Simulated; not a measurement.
Pa3+, 88 electrons, occupied as [Rn] 5f2. Method: scalar-relativistic Kohn-Sham, BLYP, spin-polarised, spherical densities, finite nucleus; open shells are filled with parallel spins first (spin-orbit coupling, left out, can overturn this in heavy ions); Fermi nuclear charge, rms radius 5.6995 fm; computed with a radial shooting solver on a logarithmic mesh with Libxc functionals.

Unscreened Slater integrals over Kohn-Sham orbitals (eV). They are taken over the spin-up orbitals.

integral    value
F0(5f,5f)  16.707
F2(5f,5f)  8.2161
F4(5f,5f)  5.3064
F6(5f,5f)  3.8714
F0(5f,6p)  14.548
F2(5f,6p)  6.8694
G2(5f,6p)  5.0954
G4(5f,6p)  3.6845
F0(5f,6s)  16.381
G3(5f,6s)  5.6107
F0(5f,5d)  20.157
F2(5f,5d)  9.1121
F4(5f,5d)  5.7310
G1(5f,5d)  10.444
G3(5f,5d)  6.4103
G5(5f,5d)  4.5566
F0(6p,6p)  13.429
F2(6p,6p)  7.3715
F0(6p,6s)  14.592
G1(6p,6s)  9.1675
F0(6p,5d)  16.334
F2(6p,5d)  5.5103
G1(6p,5d)  1.6786
G3(6p,5d)  1.5923
F0(6s,6s)  16.293
F0(6s,5d)  19.148
G2(6s,5d)  3.3991
F0(5d,5d)  26.955
F2(5d,5d)  14.295
F4(5d,5d)  9.7255

Derived for the open shells (J is the average intra-shell exchange parameter used in DFT+U). 5f: F4/F2 = 0.646, F6/F2 = 0.471, J = (286 F2 + 195 F4 + 250 F6)/6435 = 0.6764 eV.

The run behind this took 0.49 s of wall time on one thread (processor not recorded).
